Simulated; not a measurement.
Computed against measured: atomisation enthalpy at 298 K

6 molecules with oxygen; the atomisation enthalpy at 298 K in kJ/mol, computed less measured. Shapes, held fixed at every level: PBE0-D4/def2-TZVP. Flexible molecules stand in one conformer, not always the lowest. Thermal terms are harmonic and unscaled (PBE0-D4/def2-TZVP); the spin-orbit lowering of the free atoms is taken from their spectra. Programs: an electronic-structure code. Measured values: Active Thermochemical Tables, CRC Handbook of Chemistry and Physics, NIST-JANAF tables.

Levels: A = wB97M-V/def2-TZVPP; B = wB97X-V/def2-TZVPP; C = CCSD(T)/CBS estimate.

```
                     molecule  from tabulated heats    A    B    C
       OCS (carbonyl sulfide)                  1381  +13   +4   -5
           HOCN (SMILES N#CO)                  1671   +6   -2   -8
     C3H6O2 (SMILES CCC(=O)O)                  4413   +6   -2  -11
C4H6O3 (SMILES CC(=O)OC(C)=O)                  5496  +19  +11  -13
     C4H8O (isobutyraldehyde)                  5076   +5   -4  -13
          C4H9NO (butyramide)                  5833  +15   +8  -16
```

(1) Which level does best on this set, which worst, and which err to one side?

Answers

(1) 
| level | kind | mean error | mean absolute error | worst case |
| --- | --- | --- | --- | --- |
| wB97M-V/def2-TZVPP | range-separated hybrid | +10.7 | 10.7 | C4H6O3 |
| wB97X-V/def2-TZVPP | range-separated hybrid | +2.5 | 5.2 | C4H6O3 |
| CCSD(T)/CBS estimate | coupled cluster or CI | -11.0 | 11.0 | C4H9NO |

On this set wB97X-V/def2-TZVPP has the smallest mean absolute error and CCSD(T)/CBS estimate the largest. wB97M-V/def2-TZVPP is too high in 6 of 6; CCSD(T)/CBS estimate is too low in 6 of 6. The CCSD(T) estimate runs low because cores are frozen (4 to 5 kJ/mol a carbon) and zero-point terms are unscaled, so a functional's lead of this size is partly cancellation. Heats of the atoms come from ATcT where it has them. The levels differ in basis as well as in method. The largest two are near a tie. For CCSD(T)/CBS estimate the error tends to grow with the atomisation enthalpy. The CBS estimate extrapolates MP2 from def2-TZVPP and def2-QZVPP and adds CCSD(T) − MP2 in the triple-zeta set, cores frozen. The set is small.

Wall times with 3 to 15 atoms in the input, where recorded: wB97M-V/def2-TZVPP single point (6 runs), 2.2 to 12 s each on 2 to 4 threads, plus one NVIDIA H100 GPU for 2 of the runs; wB97X-V/def2-TZVPP single point (6 runs), 1.7 to 11 s each on 2 to 4 threads, plus one NVIDIA H100 GPU for 2 of the runs; PBE0-D4/def2-TZVP vibrational analysis (6 runs), 14 s to 2.4 min each on 2 to 4 threads, plus one NVIDIA H100 GPU for 2 of the runs. They ran on 2 to 4 threads of various AMD EPYC, Arm Neoverse and Intel Xeon processors, plus one NVIDIA H100 GPU for 6 of the runs. The times give a sense of scale, and aren't a controlled comparison. The hosts and some GPUs were shared, so the times are rough. The program was a development build.
